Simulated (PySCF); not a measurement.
Isomers of C3H4Cl2. Isolated molecules, 0 K electronic values unless said otherwise. Strings in code marks are SMILES.

The S1–T1 gap (TDA) from two functionals at the same geometries (B3LYP-D3(BJ)/def2-TZVP), both in PySCF: PBE-D3(BJ)/def2-TZVP and B3LYP-D3(BJ)/def2-TZVP. B3LYP has the VWN-RPA correlation part, as in Gaussian. Excitations are Tamm–Dancoff values on a coarser integration grid. The basis has no diffuse functions, so Rydberg states are missing or too high.

```csv
species,PBE-D3(BJ)/def2-TZVP (eV)
`Cl/C(=C/Cl)C`,1.37
`C1CC1(Cl)Cl`,0.54
`C(=C(Cl)Cl)C`,1.36
```

What does B3LYP-D3(BJ)/def2-TZVP give for each?


- `Cl/C(=C/Cl)C`: 1.65
- `C1CC1(Cl)Cl`: 0.64
- `C(=C(Cl)Cl)C`: 1.72
Over these rows, drawn at random from the members with no instability flagged (it was tested for open shells, ions and some series alone), PBE minus B3LYP-D3(BJ): mean -0.25 eV, from -0.37 eV to -0.10 eV.
